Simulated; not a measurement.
`C#[C][AlH][CH2]C` + `CB(Cl)Cl` → `C[CH2][AlH][CH3]` + `C#CB(Cl)Cl`  (redistribution)

Computed with an electronic-structure code on PBE0-D4/def2-TZVP structures; ΔE is electronic, products minus reactants. CCSD(T)/CBS is the MP2 limit (def2-TZVPP, def2-QZVPP) plus CCSD(T) − MP2 in def2-TZVPP, frozen cores. DFT in def2-TZVPP. Each species was taken in one conformer, which may not be the lowest.

```csv
level,ΔE (kJ/mol)
r2SCAN-D4,34.0
PBE0-D4,33.2
ωB97X-V,40.0
PBE0,33.3
CCSD/def2-TZVPP,41.0
HF/def2-QZVPP,48.9
MP2/def2-QZVPP,37.5
MP2/CBS(def2),37.8
```

(1) What does CCSD(T)/CBS give? (Best estimate.)

Largest T1 diagnostic among the species: 0.013.

Results:

(1) The calculation gave: +39.7 kJ/mol. The listed levels differ from it by -5.7, -6.5, 0.3, -6.4, 1.3, 9.2, -2.2, -1.9 kJ/mol.

In def2-TZVPP, CCSD(T) changes the Hartree–Fock value by −10.0 kJ/mol (the triples alone add −1.8 kJ/mol) and MP2 changes it by −11.9 kJ/mol. From PBE to PBE0 (25 % exact exchange), in def2-TZVPP and without D4, ΔE moves by +5.8 kJ/mol.

CCSD(T)/CBS has its own doubt, a few kJ/mol and more with outer-core shells, so smaller differences from it don't rank the levels.

Wall times of runs on species here (6 to 13 atoms): PBE0-D4/def2-TZVPP single point (4 runs), 1.6 to 3 s each; PBE0-D4/def2-TZVP vibrational analysis (3 runs), 52 s to 2 min each. They ran on 4 threads of various Arm Neoverse and Intel Xeon processors. The hosts were shared, and the program was a development build.
